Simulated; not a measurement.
Consider the ligand exchange at a Zr–N bond: `CC[N](C)[Zr]([O]C)([O]C)[O]C` + CH₃OH → `C[O][Zr]([O]C)([O]C)[O]C` + `CCNC`.

Computed with an electronic-structure code on PBE0-D4/def2-TZVP structures; ΔE is electronic, products minus reactants. CCSD(T)/CBS adds triple-zeta CCSD(T) − MP2 to the extrapolated MP2 energy (def2 sets, frozen cores). This one scheme is used for every species. Functionals use def2-TZVPP. def2 core potentials past Kr. For Zr outer-core shells are correlated without core-valence functions, which leaves a few kJ/mol of doubt a bond. Each species was taken in one conformer, which may not be the lowest.

`CC[N](C)[Zr]([O]C)([O]C)[O]C`:

Cartesian coordinates in Å:
```
C -0.799 -2.270 0.986
C -1.851 -1.187 1.121
N -1.422 0.078 0.577
C -2.438 1.093 0.717
Zr 0.406 0.430 -0.298
O 0.371 2.286 -0.822
C 0.684 3.543 -1.318
O 1.829 0.090 0.967
C 2.753 -0.279 1.929
O 0.651 -0.725 -1.830
C 0.756 -1.668 -2.837
H -0.551 -2.453 -0.064
H 0.120 -1.999 1.516
H -1.156 -3.212 1.408
H -2.113 -1.068 2.186
H -2.777 -1.518 0.621
H -2.100 2.044 0.301
H -3.367 0.812 0.197
H -2.699 1.264 1.773
H 0.889 3.502 -2.394
H -0.152 4.234 -1.159
H 1.566 3.956 -0.816
H 3.188 0.604 2.411
H 3.569 -0.861 1.486
H 2.285 -0.892 2.711
H 0.041 -2.487 -2.688
H 0.552 -1.217 -3.816
H 1.764 -2.100 -2.866
```

CH₃OH:

Z-matrix (Å, degrees):
```
C
O 1 1.409
H 1 1.097 2 112.4
H 1 1.090 2 107.0 3 -118.5
H 1 1.097 2 112.4 3 123.0
H 2 0.959 1 108.5 3 -61.6
```

`C[O][Zr]([O]C)([O]C)[O]C`:

Cartesian coordinates in Å:
```
C 0.905 3.165 -0.372
O 0.527 1.842 -0.216
Zr 0.000 0.000 0.000
O 1.428 -1.151 -0.595
C 2.453 -1.976 -1.025
O -1.582 -0.344 -1.047
C -2.718 -0.592 -1.798
O -0.372 -0.348 1.859
C -0.639 -0.597 3.195
H 0.219 3.690 -1.047
H 1.915 3.235 -0.792
H 0.900 3.688 0.592
H 2.117 -2.620 -1.846
H 3.305 -1.387 -1.382
H 2.803 -2.620 -0.210
H -2.531 -1.376 -2.541
H -3.545 -0.920 -1.158
H -3.039 0.311 -2.331
H -1.678 -0.919 3.332
H -0.481 0.304 3.799
H 0.015 -1.386 3.583
```

`CCNC`:

Cartesian coordinates in Å:
```
C -1.148 -1.314 0.648
C -0.503 -0.306 -0.279
N 0.498 0.476 0.414
C 1.185 1.411 -0.447
H -1.597 -0.813 1.508
H -1.925 -1.881 0.129
H -0.411 -2.031 1.023
H -1.263 0.387 -0.658
H -0.092 -0.824 -1.165
H 1.167 -0.147 0.850
H 1.965 1.930 0.114
H 1.647 0.948 -1.335
H 0.478 2.166 -0.803
```

```json
{"species": "`CC[N](C)[Zr]([O]C)([O]C)[O]C`", "LC-ωPBE energy (Eh)": "-566.46287"}
{"species": "CH₃OH", "LC-ωPBE energy (Eh)": "-115.70775"}
{"species": "`C[O][Zr]([O]C)([O]C)[O]C`", "LC-ωPBE energy (Eh)": "-507.76073"}
{"species": "`CCNC`", "LC-ωPBE energy (Eh)": "-174.44432"}
```

Problem. Work out ΔE.

Solution. ΔE = (-507.76073) + (-174.44432) − (-566.46287) − (-115.70775) = -0.03443 Eh = -90.4 kJ/mol. CCSD(T)/CBS gives -68.6 kJ/mol.

Largest T1 diagnostic among the species: 0.016.

Leaving LDA and LC-ωPBE aside and taking each functional with its dispersion term where it has one, the values, not all of them listed here, spread over 18.7 kJ/mol, from B2PLYP to revPBE-D4. LDA lies +11.8 kJ/mol from PBE without D4. At CCSD(T), def2-SVP lies −9.1 kJ/mol from the extrapolated value and def2-TZVPP +1.1 kJ/mol.

Wall times of runs on species here (6 to 28 atoms): revPBE-D4/def2-TZVPP single point (4 runs), 1.1 to 3.4 s each on 2 to 11 threads, plus one NVIDIA H100 GPU for 2 of the runs; PBE0-D4/def2-TZVPP single point (4 runs), 1.2 to 4.2 s each on 2 to 11 threads, plus one NVIDIA H100 GPU for 2 of the runs; LC-wPBE/def2-TZVPP single point (2 runs), 2.7 to 6.5 s each on one NVIDIA H100 GPU, with 4 to 11 threads; CCSD(T)/def2-SVP single point (4 runs), 0.55 to 6.5 s each on 2 to 11 threads, plus one NVIDIA H100 GPU for 2 of the runs; CCSD(T)/def2-TZVPP single point (4 runs), 6.5 s to 2 min each on 2 to 11 threads, plus one NVIDIA H100 GPU for 2 of the runs; PBE0-D4/def2-TZVP vibrational analysis (2 runs), 29 s to 2 min each on 2 to 4 threads. The processor was AMD EPYC 7R13 (where recorded). Some hosts and some GPUs were shared with other jobs. The program was a development build.
